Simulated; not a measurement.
Bond length: PBE against PBE0 for 8 species with Si–H bonds (Å; each level at its own relaxed geometries; where no basis is named, def2-TZVP; DFT functionals carry a dispersion term only where D3 is named).

| species | quantity | PBE |
|---|---|---|
| C2H3FSi (SMILES FC#C[SiH3]), singlet | mean Si–H bond | 1.493 |
| CH6F2Si2 (SMILES F[SiH2][C@H](F)[SiH3]), singlet | mean Si–H bond | 1.493 |
| F2H4Si3, F[Si]1(F)[SiH2][SiH2]1 (C2v), singlet | mean Si–H bond | 1.497 |
| CH9NSi2 (SMILES N[SiH2]C[SiH3]), singlet | mean Si–H bond | 1.499 |
| GeH2(SiH3)2, singlet | mean Si–H bond | 1.496 |
| C2H9ClSi2 (SMILES C[C@@H]([SiH3])[SiH2]Cl), singlet | mean Si–H bond | 1.495 |
| C6H6Si, C1=CC2=C[Si@H]2C=C1 (C1), singlet | mean Si–H bond | 1.491 |
| CH4Cl2Si (SMILES [SiH3]C(Cl)Cl), singlet | mean Si–H bond | 1.492 |

Problem. Predict the sign and size of the difference between PBE and PBE0 for these rows.

Solution. Over these rows PBE lies above PBE0 in 8 and below it in 0. Mean signed difference +0.010 Å (median +0.009), mean absolute 0.010 Å. Range: +0.009 (CH6F2Si2 (SMILES F[SiH2][C@H](F)[SiH3]), singlet) to +0.011 (F2H4Si3, F[Si]1(F)[SiH2][SiH2]1 (C2v), singlet); nearest: CH6F2Si2 (SMILES F[SiH2][C@H](F)[SiH3]), singlet; CH9NSi2 (SMILES N[SiH2]C[SiH3]), singlet; GeH2(SiH3)2, singlet; C2H9ClSi2 (SMILES C[C@@H]([SiH3])[SiH2]Cl), singlet; CH4Cl2Si (SMILES [SiH3]C(Cl)Cl), singlet.

| species | quantity | PBE | PBE0 | PBE − PBE0 |
|---|---|---|---|---|
| C2H3FSi (SMILES FC#C[SiH3]), singlet | mean Si–H bond | 1.493 | 1.483 | +0.010 |
| CH6F2Si2 (SMILES F[SiH2][C@H](F)[SiH3]), singlet | mean Si–H bond | 1.493 | 1.484 | +0.009 |
| F2H4Si3, F[Si]1(F)[SiH2][SiH2]1 (C2v), singlet | mean Si–H bond | 1.497 | 1.486 | +0.011 |
| CH9NSi2 (SMILES N[SiH2]C[SiH3]), singlet | mean Si–H bond | 1.499 | 1.490 | +0.009 |
| GeH2(SiH3)2, singlet | mean Si–H bond | 1.496 | 1.487 | +0.009 |
| C2H9ClSi2 (SMILES C[C@@H]([SiH3])[SiH2]Cl), singlet | mean Si–H bond | 1.495 | 1.486 | +0.009 |
| C6H6Si, C1=CC2=C[Si@H]2C=C1 (C1), singlet | mean Si–H bond | 1.491 | 1.481 | +0.011 |
| CH4Cl2Si (SMILES [SiH3]C(Cl)Cl), singlet | mean Si–H bond | 1.492 | 1.483 | +0.009 |

PBE0 is itself an approximate functional, so these are differences between two approximations. How the rows were picked: each rests on the lowest structure that PBE0 found for a species, here main-group singlets alone whose bonds of this kind lie within 0.06 Å of each other, and only if it has the bonds drawn (isomer and cluster sets apart). 154 such values of this class stand on points that pass the checks (modes over 15 cm⁻¹, clear bonding, no singlet with degenerate open orbitals and, where defined, T1 under 0.022 for singlets or 0.03 for open shells and <S²> within 0.1 of the pure value); species with a large T1 in CCSD(T) are not taken. For 148 of them PBE reaches like points (same bonds, angles within 12°, torsions within 30°, angle sums at three-coordinate atoms within 8°) that pass too; the other 6 are left out, so the spread may be understated. These 8, one a species, are a random draw from those not tabulated elsewhere. Differences are taken before rounding.
